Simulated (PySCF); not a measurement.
Species: trans-Mo(NH3)2(CO)4, C₄H₆MoN₂O₄ (singlet state).
SMILES: `[NH3]->[Mo](<-[NH3])(<-[C-]#[O+])(<-[C-]#[O+])(<-[C-]#[O+])<-[C-]#[O+]`

The closed-shell ground state was solved at several levels (PySCF, density fitting, gas phase). Geometry: PBE0-D3(BJ)/def2-SVP; no solvent, vibrations or thermal averaging. Atoms past krypton carry effective core potentials; spin–orbit coupling is left out. The dipole stays under 0.02 D at every level.

```tsv
level	basis functions	total energy (Eh)	HOMO (eV)	LUMO (eV)	gap (eV)
PBE0/def2-SVPD	294	-633.7296	-5.18	-1.67	3.51
PBE0/pcSseg-1 (def2-TZVP on Mo)	240	-634.0970	-5.11	-1.56	3.55
```

Question: Estimate the row for B3LYP/pcSseg-1 (def2-TZVP on Mo), a basis of 240 functions; the other rows only guide the guess.

Answer: Total energy -634.7709 Eh, HOMO -4.92 eV, LUMO -1.74 eV, gap 3.18 eV.

Question: Over all these levels, which gives the widest orbital gap and which the narrowest?

Answer: PBE0/pcSseg-1 (def2-TZVP on Mo) (global hybrid, 25 % exact exchange) has the widest, 3.55 eV, and B3LYP/pcSseg-1 (def2-TZVP on Mo) (global hybrid, 20 % exact exchange) the narrowest, 3.18 eV. The two share the basis. From the narrowest to the widest the HOMO moves by -0.19 eV and the LUMO by +0.18 eV.

Wall time of the runs with 17 atoms in the input: B3LYP/pcSseg-1 Mo:def2-TZVP NMR shielding, 2.3 min; PBE0/pcSseg-1 Mo:def2-TZVP NMR shielding, 3.2 min; TDDFT PBE0/def2-SVPD, 4.6 min. They ran on one thread of Intel Xeon at 2.5 GHz. This isn't a like-for-like benchmark. The hosts were shared with other jobs.
